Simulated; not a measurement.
A set of 12 reactions (substitution), with CCSD(T)/CBS values in kJ/mol:

```csv
reaction,ΔE
`Cc1ccon1` + `OC1(F)C=C1` → `COC1(F)C=C1` + `c1cnoc1`,63.8
`CC[Si](N)(O)Cl` + `NCN` → `CCNCN` + `N[SiH](O)Cl`,68.8
`CCC(N)CN` + `[OH][GeH3]` → `NC[O][GeH3]` + `CCCN`,31.4
`C#CF` + H₂Se → `C#C[SeH]` + H–F,-104.4
`CCCCC(O)CC` + CH₃OH → `CCCOC` + `CCC(C)O`,25.7
`CBC(C)F` + `C=C(O)[SiH3]` → `C=C([SiH3])OC` + `BC(C)F`,89.2
`C=C([SiH3])SC` + `NBF` → `C=C([SiH3])NBF` + CH₃SH,19.8
`C[O][Mo](=[NH])(=[NH])[NH2]` + `O[Si](F)(Cl)Cl` → `CO[Si](F)(Cl)Cl` + `[NH]=[Mo](=[NH])([NH2])[OH]`,3.2
`C#CNC` + `OC1=NC1` → `COC1=NC1` + `C#CN`,9.5
`BOC1CO1` + `[SiH3]S` → `[SiH3]SC1CO1` + `BO`,-20.4
`C[SiH](O)CS` + CH₃OH → `COCS` + `C[SiH2]O`,72.5
`O=C[O][GeH3]` + `[OH][SnH3]` → `O=C[O][SnH3]` + `[OH][GeH3]`,-18.8
```

Gas-phase electronic energies from the program, PBE0-D4/def2-TZVP geometries. CCSD(T)/CBS is the MP2 limit (def2-TZVPP, def2-QZVPP) plus CCSD(T) − MP2 in def2-TZVPP, frozen cores. This one scheme is used for every species. Functionals use def2-TZVPP. B3LYP here is the variant with VWN-RPA as its local correlation; programs differ in this. Elements past krypton have def2 core potentials. For Ge, Mo, Se, Sn outer-core shells are correlated without core-valence functions, which leaves a few kJ/mol of doubt a bond. Scalar relativity is left out up to krypton. One conformer a species, not always the lowest.

(1) Give the mean, mean absolute and largest difference (level minus CCSD(T)/CBS, kJ/mol) for: PBE-D4, r2SCAN-D4, B2PLYP, PBE, r2SCAN, PBE0, B3LYP, HF/def2-TZVPP, MP2/def2-TZVPP, CCSD(T)/def2-TZVPP, HF/def2-QZVPP, SCS-MP2/def2-QZVPP, MP2/CBS(def2), CCSD/CBS(def2). (Best estimate.)

The largest T1 diagnostic in the set is 0.022, for `[NH]=[Mo](=[NH])([NH2])[OH]` (customary mark 0.02).

CCSD(T)/CBS is a level of theory with its own doubt, and the functionals carry their triple-zeta basis error, so these figures describe this set and don't rank the functionals.

Results:

(1) Computed: 
| level | mean | mean absolute | largest |
| --- | --- | --- | --- |
| PBE-D4 | 0.3 | 4.6 | 18.1 |
| r2SCAN-D4 | 0.1 | 4.6 | 17.0 |
| B2PLYP | -2.2 | 5.2 | 10.8 |
| PBE | -0.8 | 6.3 | 21.3 |
| r2SCAN | -0.2 | 5.1 | 17.7 |
| PBE0 | 0.0 | 5.4 | 18.0 |
| B3LYP | -3.1 | 8.6 | 22.0 |
| HF/def2-TZVPP | -5.1 | 12.9 | 23.8 |
| MP2/def2-TZVPP | 0.1 | 3.0 | -10.6 |
| CCSD(T)/def2-TZVPP | -0.9 | 2.6 | -4.7 |
| HF/def2-QZVPP | -5.1 | 12.9 | 23.8 |
| SCS-MP2/def2-QZVPP | -1.6 | 2.1 | -5.1 |
| MP2/CBS(def2) | 1.0 | 4.9 | -14.2 |
| CCSD/CBS(def2) | -0.1 | 1.4 | 3.1 |

Wall-clock times of runs on species here (2 to 24 atoms): PBE-D4/def2-TZVPP single point (46 runs), 0.2 to 7.5 s each on 2 to 4 threads, plus one NVIDIA H100 GPU for 3 of the runs; r2SCAN-D4/def2-TZVPP single point (46 runs), 0.5 to 13 s each on 2 to 4 threads, plus one NVIDIA H100 GPU for 3 of the runs; CCSD(T)/def2-QZVPP single point (12 runs), 0.75 s to 2.9 min each on 2 to 4 threads, plus one NVIDIA H100 GPU for 3 of the runs; PBE0-D4/def2-TZVP vibrational analysis (33 runs), 1.2 s to 3.6 min each on 2 to 4 threads, plus one NVIDIA H100 GPU for one of the runs. They ran on various AMD EPYC, Arm Neoverse and Intel Xeon processors (where recorded). Some hosts and some GPUs were shared, so the times are rough. The program was a development build.
